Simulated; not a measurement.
All-electron atom: the osmium ion Os4+ in [Xe] 4f14 5d4. All-electron calculation, Dirac Kohn-Sham, LDA (Slater exchange, Perdew-Zunger correlation), spin-unpolarised, spherical densities, finite nucleus; open shells fill j = l - 1/2 first; Fermi nuclear charge, rms radius 5.4126 fm. Program: a radial shooting solver on a logarithmic mesh with Libxc functionals.

Spin-orbit splittings of the eigenvalues, e(l+1/2) - e(l-1/2), with zeta = 2 splitting/(2l+1) and mean radii in bohr:

shell,occ.,splitting (eV),zeta (eV),<r> j=l-1/2,<r> j=l+1/2
2p,6,1529,1020,0.06132,0.06951
3p,6,333.5,222.3,0.1836,0.1987
3d,10,72.30,28.92,0.1735,0.1781
4p,6,78.58,52.38,0.4358,0.4696
4d,10,14.56,5.824,0.4826,0.4940
4f,14,2.816,0.8046,0.5511,0.5591
5p,6,12.73,8.486,1.085,1.178
5d,4,1.406,0.5623,1.521,1.559

Cost: the calculation behind this took 0.17 s of wall time on one thread (processor not recorded).
